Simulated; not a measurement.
Species: Bk3+. Configuration: [Rn] 5f8 (the NIST ground configuration). All-electron calculation, scalar-relativistic Kohn-Sham, PBEsol, spin-unpolarised, spherical densities, finite nucleus; Fermi nuclear charge, rms radius 5.82 fm (estimated from 0.836 A^(1/3) + 0.57 fm). Program: a radial shooting solver on a logarithmic mesh with Libxc functionals.

Unscreened Slater integrals over Kohn-Sham orbitals (hartree). Empty in this configuration: 7s.

integral      value
F0(5f,5f)   0.78596
F2(5f,5f)   0.38913
F4(5f,5f)   0.25348
F6(5f,5f)   0.18587
F0(5f,6p)   0.62576
F2(5f,6p)   0.27733
G2(5f,6p)   0.18221
G4(5f,6p)   0.13467
F0(5f,6s)   0.72088
G3(5f,6s)   0.22664
F0(5f,5d)   0.91789
F2(5f,5d)   0.43619
F4(5f,5d)   0.28147
G1(5f,5d)   0.51990
G3(5f,5d)   0.32140
G5(5f,5d)   0.22947
F0(5f,7s)   0.37014
G3(5f,7s)  0.025248
F0(6p,6p)   0.55482
F2(6p,6p)   0.30439
F0(6p,6s)   0.60649
G1(6p,6s)   0.37481
F0(6p,5d)   0.67741
F2(6p,5d)   0.22329
G1(6p,5d)  0.063710
G3(6p,5d)  0.061211
F0(6p,7s)   0.35462
G1(6p,7s)  0.041665
F0(6s,6s)   0.68423
F0(6s,5d)   0.80579
G2(6s,5d)   0.13794
F0(6s,7s)   0.36500
G0(6s,7s)  0.017769
F0(5d,5d)    1.1406
F2(5d,5d)   0.60339
F4(5d,5d)   0.41163
F0(5d,7s)   0.38250
G2(5d,7s)  0.015855
F0(7s,7s)   0.29594

Derived for the open shells (J is the average intra-shell exchange parameter used in DFT+U). 5f: F4/F2 = 0.651, F6/F2 = 0.478, J = (286 F2 + 195 F4 + 250 F6)/6435 = 0.03220 hartree.

Cost: the run behind this took 0.24 s of wall time on one thread (processor not recorded).
